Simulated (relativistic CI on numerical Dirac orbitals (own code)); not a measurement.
Radial parameters of Hs⁶⁹⁺

Calculated at this level of theory: Dirac-Coulomb-Breit CI, KLI orbitals optimised for each configuration, model QED (radiative potential, 1s self-energy scaled to tabulated hydrogen-like ionisation energies), unscaled Slater integrals (own radial code, finite nucleus).

Slater integrals F^k, G^k are unscaled and averaged over j, outside the closed core [Ar] 3d10; ζ comes from projecting the Hamiltonian with its Breit term on Σ l·s of the shell.

- 4s2 4p6 4d3: F^2(4d,4d) = 404360, F^4(4d,4d) = 275470, ζ(4d) = 431310 cm⁻¹; <r>(4d) = 0.2447, <r^2>(4d) = 0.0687 (bohr units).
- 4s2 4p6 4d2 4f: F^2(4d,4d) = 404170, F^4(4d,4d) = 275330, ζ(4d) = 430960, F^2(4d,4f) = 410260, F^4(4d,4f) = 265010, G^1(4d,4f) = 385560, G^3(4d,4f) = 275920, G^5(4d,4f) = 205860, ζ(4f) = 96843 cm⁻¹; <r>(4d) = 0.2448, <r^2>(4d) = 0.06877, <r>(4f) = 0.2228, <r^2>(4f) = 0.05584 (bohr units).
- 4s2 4p5 4d4: ζ(4p) = 3.9415e+06, F^2(4d,4d) = 404330, F^4(4d,4d) = 275440, F^2(4p,4d) = 403000, G^1(4p,4d) = 491400, G^3(4p,4d) = 315160, ζ(4d) = 430560 cm⁻¹; <r>(4p) = 0.2429, <r^2>(4p) = 0.06736, <r>(4d) = 0.2447, <r^2>(4d) = 0.0687 (bohr units).

Give the Racah parameters of the d shell in 4s2 4p6 4d3.

B = F²/49 − 5F⁴/441 = 5129 cm⁻¹ and C = 35F⁴/441 = 21862 cm⁻¹.

Averages of the first 10 configurations, taken without configuration mixing, which lowers the lowest level and can move excited configurations by several eV; other configurations of the list can lie among them:

```json
{"Configuration": "4s2 4p6 4d3", "Parity": "even", "States": "120", "Average energy above the lowest level (eV)": "244.4"}
{"Configuration": "4s2 4p6 4d2 4f", "Parity": "odd", "States": "630", "Average energy above the lowest level (eV)": "670.9"}
{"Configuration": "4s2 4p5 4d4", "Parity": "odd", "States": "1260", "Average energy above the lowest level (eV)": "877.0"}
{"Configuration": "4s 4p6 4d4", "Parity": "even", "States": "420", "Average energy above the lowest level (eV)": "1592.8"}
{"Configuration": "4s 4p6 4d3 4f", "Parity": "odd", "States": "3360", "Average energy above the lowest level (eV)": "2015.3"}
{"Configuration": "4s2 4p6 4d 4f 5s", "Parity": "odd", "States": "280", "Average energy above the lowest level (eV)": "2026.8"}
{"Configuration": "4s2 4p6 4d2 5s", "Parity": "even", "States": "90", "Average energy above the lowest level (eV)": "1601.5"}
{"Configuration": "4s2 4p6 4d2 5p", "Parity": "odd", "States": "270", "Average energy above the lowest level (eV)": "1922.7"}
{"Configuration": "4s2 4p6 4d2 5d", "Parity": "even", "States": "450", "Average energy above the lowest level (eV)": "2219.6"}
{"Configuration": "4s2 4p5 4d3 5s", "Parity": "odd", "States": "1440", "Average energy above the lowest level (eV)": "2231.3"}
```

Time and hardware: the run behind this needed 1.2 s of wall time on one thread of Intel Xeon 6975P-C (Granite Rapids). The host was shared with other jobs, which can slow a run.
